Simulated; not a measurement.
The einsteinium ion Es23+, 76 electrons, occupied as [Xe] 4f14 5d8 (the NIST ground configuration). Method: Dirac Kohn-Sham, PBE, spin-unpolarised, spherical densities, finite nucleus; open shells fill j = l - 1/2 first; Fermi nuclear charge, rms radius 5.85 fm (estimated from 0.836 A^(1/3) + 0.57 fm); computed with a radial shooting solver on a logarithmic mesh with Libxc functionals.

Unscreened Slater integrals over Kohn-Sham orbitals (eV). Large and small components are both included. Empty in this configuration: 6s1/2.

F0(5d5/2,5d5/2): 35.058
F2(5d5/2,5d5/2): 18.647
F4(5d5/2,5d5/2): 12.886
F0(5d5/2,5d3/2): 35.516
F2(5d5/2,5d3/2): 18.856
G2(5d5/2,5d3/2): 18.774
G4(5d5/2,5d3/2): 12.977
F0(5d5/2,5p3/2): 36.392
F2(5d5/2,5p3/2): 19.324
G1(5d5/2,5p3/2): 24.438
G3(5d5/2,5p3/2): 15.589
F0(5d5/2,5p1/2): 37.993
G3(5d5/2,5p1/2): 14.315
F0(5d5/2,6s1/2): 27.620
G2(5d5/2,6s1/2): 4.9005
F0(5d3/2,5d3/2): 36.002
F2(5d3/2,5d3/2): 19.122
F0(5d3/2,5p3/2): 36.926
F2(5d3/2,5p3/2): 19.679
G1(5d3/2,5p3/2): 24.980
G3(5d3/2,5p3/2): 15.962
F0(5d3/2,5p1/2): 38.641
G1(5d3/2,5p1/2): 23.890
F0(5d3/2,6s1/2): 27.806
G2(5d3/2,6s1/2): 4.4735
F0(5p3/2,5p3/2): 37.956
F2(5p3/2,5p3/2): 20.456
F0(5p3/2,5p1/2): 39.865
G2(5p3/2,5p1/2): 19.828
F0(5p3/2,6s1/2): 28.159
G1(5p3/2,6s1/2): 3.3562
F0(5p1/2,5p1/2): 42.301
F0(5p1/2,6s1/2): 28.835
G1(5p1/2,6s1/2): 2.7261
F0(6s1/2,6s1/2): 24.254

Time and hardware: the run behind this needed 0.13 s of wall time on one thread (processor not recorded).
